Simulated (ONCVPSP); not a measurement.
**Scattering properties, ONCV potential for Fm**

| Item | Value |
| --- | --- |
| Element | fermium (Fm) |
| Generator | ONCVPSP 4.0.1 |
| Type | optimised norm-conserving Vanderbilt (ONCV) |
| Functional | LDA (Perdew-Wang 92) |
| Relativity | fully relativistic |
| Frozen core | [Xe] 4f14 5d10 |
| Valence charge | 22 |
| Reference configuration | 5f12 6s2 6p6 7s1.75 7p0.25 |
| Partial waves | 6s+7s: rc 2.15 bohr, ncon 5, nbas 8, qcut 6.4 1/bohr, 3 projectors, debl 3.8 Ha; 6p+7p: rc 3.00 bohr, ncon 4, nbas 7, qcut 4.8 1/bohr, 2 projectors; d scattering state at 0.22 Ha: rc 2.50 bohr, ncon 3, nbas 7, qcut 4.2 1/bohr, 2 projectors, debl 3.6 Ha; 5f: rc 1.00 bohr, ncon 4, nbas 8, qcut 11.4 1/bohr, 1 projector |
| Local potential | polynomial inside 0.65 bohr (lpopt 5, dvloc0 8 Ha) |
| Core correction | none |

Open shells are filled in proportion to 2j + 1.

In the d channel the program set the typed energies aside and used 0.050, 3.650 Ha (j = l + 1/2; the other j can differ).

The phase is arctan(r·R′/R) of the radial function R(r), unwrapped; energies in Ha, scanned from -4 to 5 Ha. A pole is an energy at which the radial function vanishes at the test radius. The pseudo phase is shifted by a multiple of π to meet the all-electron one at the reference energy, and phase errors are pseudo minus all-electron; the curves can meet again beyond the range given. Levels narrower than the energy grid can be missing from the lists of poles.

| channel | radius (bohr) | reference energy (Ha) | poles, all-electron | poles, pseudo | unbroken range about the reference energy with phases within 0.05 rad | phase error 1 Ha above the reference energy (rad) |
| --- | --- | --- | --- | --- | --- | --- |
| s | 2.18 | -0.17 | -2.05, 3.65 | -2.05, 3.65 | the whole range | +0.000 |
| p3/2 | 3.05 | -0.04 | -0.74, 1.88 | -0.74, 1.78, 2.78 | below 2.1 | -0.003 |
| p1/2 | 3.05 | -0.06 | -1.34, 1.35 | -1.34, 1.35 | below 2.6 | +0.001 |
| d5/2 | 2.54 | 0.05 | 0.90 | 0.89 | the whole range | -0.001 |
| d3/2 | 2.54 | 0.05 | 0.77 | 0.77, 4.99 | the whole range | -0.001 |
| f7/2 | 1.02 | -0.17 | 4.57 | 4.55 | the whole range | +0.000 |
| f5/2 | 1.02 | -0.24 | 4.29 | 4.29 | the whole range | +0.000 |

Note: ghosts flagged at negative energy: s at -1059.9 eV, p3/2 at -547.2 eV, d5/2 at -175.4 eV, p1/2 at -292.8 eV, d3/2 at -152.1 eV; GHOST(+) flagged for p3/2 at 68.7 eV, s at 171.7 eV, p1/2 at 292.3 eV. A true bound ghost makes a file unfit for plane-wave use.

Phases in the d3/2 channel:

| E (Ha) | all-electron | pseudo |
| --- | --- | --- |
| -3.98 | 1.404 | 1.404 |
| -3.74 | 1.398 | 1.398 |
| -3.50 | 1.391 | 1.390 |
| -3.26 | 1.382 | 1.382 |
| -3.02 | 1.373 | 1.373 |
| -2.78 | 1.362 | 1.362 |
| -2.54 | 1.349 | 1.349 |
| -2.30 | 1.333 | 1.333 |
| -2.06 | 1.314 | 1.314 |
| -1.82 | 1.290 | 1.290 |
| -1.58 | 1.259 | 1.259 |
| -1.34 | 1.215 | 1.215 |
| -1.10 | 1.151 | 1.150 |
| -0.86 | 1.043 | 1.042 |
| -0.62 | 0.830 | 0.830 |
| -0.38 | 0.310 | 0.309 |
| -0.14 | -0.623 | -0.623 |
| 0.10 | -1.159 | -1.159 |
| 0.34 | -1.383 | -1.383 |
| 0.58 | -1.504 | -1.504 |
| 0.82 | -1.585 | -1.586 |
| 1.06 | -1.654 | -1.654 |
| 1.30 | -1.722 | -1.723 |
| 1.54 | -1.805 | -1.807 |
| 1.78 | -1.928 | -1.931 |
| 2.02 | -2.161 | -2.167 |
| 2.26 | -2.729 | -2.742 |
| 2.50 | -3.674 | -3.683 |
| 2.74 | -4.168 | -4.170 |
| 2.98 | -4.371 | -4.372 |
| 3.22 | -4.476 | -4.476 |
| 3.46 | -4.540 | -4.540 |
| 3.70 | -4.585 | -4.585 |
| 3.94 | -4.618 | -4.618 |
| 4.18 | -4.644 | -4.645 |
| 4.42 | -4.667 | -4.667 |
| 4.66 | -4.686 | -4.687 |
| 4.90 | -4.704 | -4.706 |

Time and hardware: the ONCVPSP run behind this took 14 s (wall time) on one thread (processor not recorded).
